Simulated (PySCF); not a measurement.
Ga(H)2(F)(OH2) (FGaH4O), SMILES O.[F][GaH2] (of its parts, which are bonded in the computed structure), neutral, multiplicity 1. Geometry: PBE-D3(BJ)/def2-TZVP.

Calculation: PBE-D3(BJ)/def2-TZVP in PySCF.

Harmonic wavenumbers (cm⁻¹): 168, 266, 281, 354, 474, 557, 590, 640, 686, 738, 1580, 1927, 1961, 3478, 3718. Rotational constants (GHz): 8.747, 6.677, 4.081; symmetry number 1.

Task: Work out the zero-point energy and the ideal-gas rigid-rotor harmonic-oscillator thermochemistry at 298.15 K and 1 atm.

Result: ZPE = ½ Σ hcν = ½ × 17419 cm⁻¹ = 24.90 kcal/mol. H − E(el) = 29.05 kcal/mol. Entropy in cal/(mol K): translation 39.97, rotation 24.71, vibration 9.46, total 74.14. G − E(el) = 6.94 kcal/mol. Cp = 20.98 cal/(mol K).
